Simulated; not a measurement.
Isolated molecules relaxed with PBE0-D4/def2-TZVP; ΔE leaves out vibrations. CCSD(T)/CBS adds triple-zeta CCSD(T) − MP2 to the extrapolated MP2 energy (def2 sets, frozen cores). DFT in def2-TZVPP. B3LYP here is the variant with VWN-RPA as its local correlation; programs differ in this. For Se outer-core shells are correlated without core-valence functions, which leaves a few kJ/mol of doubt a bond. Scalar relativity is left out up to krypton. Each species was taken in one conformer, which may not be the lowest. Close contacts that the SMILES don't draw, and that count in the energies: Se···Al 2.66 Å in `[AlH2][O]C[SeH]`.

Reaction (formal exchange of groups at the Se–C bond): `[AlH2][O]C[SeH]` + `BOCO` → `OCOB[SeH]` + `C[O][AlH2]`

```tsv
level	ΔE (kJ/mol)	difference from CCSD(T)/CBS
PBE-D4	-69.8	8.7
r2SCAN-D4	-74.2	4.3
PBE0-D4	-73.8	4.7
B3LYP-D4	-79.2	-0.7
ωB97X-V	-77.8	0.7
ωB97M-V	-77.8	0.7
B2PLYP	-82.0	-3.5
PBE	-71.8	6.7
r2SCAN	-74.3	4.2
PBE0	-75.3	3.2
B3LYP	-82.7	-4.2
HF/def2-TZVPP	-93.0	-14.5
MP2/def2-TZVPP	-79.6	-1.1
SCS-MP2/def2-TZVPP	-79.7	-1.2
CCSD/def2-TZVPP	-82.2	-3.7
CCSD(T)/def2-TZVPP	-78.3	0.2
HF/def2-QZVPP	-93.1	-14.6
MP2/def2-QZVPP	-79.8	-1.3
SCS-MP2/def2-QZVPP	-80.0	-1.5
HF/CBS(def2)	-93.1	-14.6
MP2/CBS(def2)	-79.8	-1.3
CCSD/CBS(def2)	-82.4	-3.9
CCSD(T)/CBS	-78.5	0
```

Largest T1 diagnostic among the species: 0.013.

The D4 term adds +3.5 kJ/mol with B3LYP and +1.5 kJ/mol with PBE0; it sums over pairs of atoms, weighted by their polarisabilities, and B3LYP, whose exchange is more repulsive, gets the larger term. In def2-TZVPP, CCSD(T) changes the Hartree–Fock value by +14.7 kJ/mol (the triples alone add +3.9 kJ/mol) and MP2 changes it by +13.4 kJ/mol. From PBE to PBE0 (25 % exact exchange), in def2-TZVPP and without D4, ΔE moves by −3.5 kJ/mol.

CCSD(T)/CBS has its own doubt, a few kJ/mol and more with outer-core shells, so smaller differences from it don't rank the levels.

Wall-clock times of runs on species here (8 to 10 atoms): PBE-D4/def2-TZVPP single point (4 runs), 0.85 to 2.4 s each; r2SCAN-D4/def2-TZVPP single point (4 runs), 1.6 to 4.9 s each; wB97X-V/def2-TZVPP single point (4 runs), 2.7 to 7.5 s each; wB97M-V/def2-TZVPP single point (4 runs), 3.4 to 11 s each; PBE0-D4/def2-TZVP relaxation (4 runs), 7 to 31 s each; PBE0-D4/def2-TZVP vibrational analysis (3 runs), 27 s to 2 min each. They ran on 2 to 4 threads of various Arm Neoverse and Intel Xeon processors. The hosts were shared, so the times are rough. The program was a development build.
